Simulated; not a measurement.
All-electron atom: Cf in [Rn] 5f(up 6, down 4) 7s2 (spins set by hand, not the high-spin state). Calculated with a radial shooting solver on a logarithmic mesh with Libxc functionals: scalar-relativistic Kohn-Sham, r2SCAN, spin-polarised, spherical densities, finite nucleus; meta-GGA in the generalised Kohn-Sham scheme; Fermi nuclear charge, rms radius 5.84 fm (estimated from 0.836 A^(1/3) + 0.57 fm).

Unscreened Slater integrals over Kohn-Sham orbitals (eV). They are taken over the spin-up orbitals.

| integral | value |
|---|---|
| F0(7s,7s) | 6.1882 |
| F0(7s,5f) | 7.9139 |
| G3(7s,5f) | 0.38894 |
| F0(7s,6p) | 7.7189 |
| G1(7s,6p) | 0.67139 |
| F0(5f,5f) | 21.142 |
| F2(5f,5f) | 10.308 |
| F4(5f,5f) | 6.6791 |
| F6(5f,5f) | 4.8872 |
| F0(5f,6p) | 16.766 |
| F2(5f,6p) | 7.3095 |
| G2(5f,6p) | 4.8490 |
| G4(5f,6p) | 3.5453 |
| F0(6p,6p) | 14.866 |
| F2(6p,6p) | 8.0835 |

Derived for the open shells (J is the average intra-shell exchange parameter used in DFT+U). 5f: F4/F2 = 0.648, F6/F2 = 0.474, J = (286 F2 + 195 F4 + 250 F6)/6435 = 0.8504 eV.

Time and hardware: the run behind this took 0.48 s of wall time on one thread (processor not recorded).
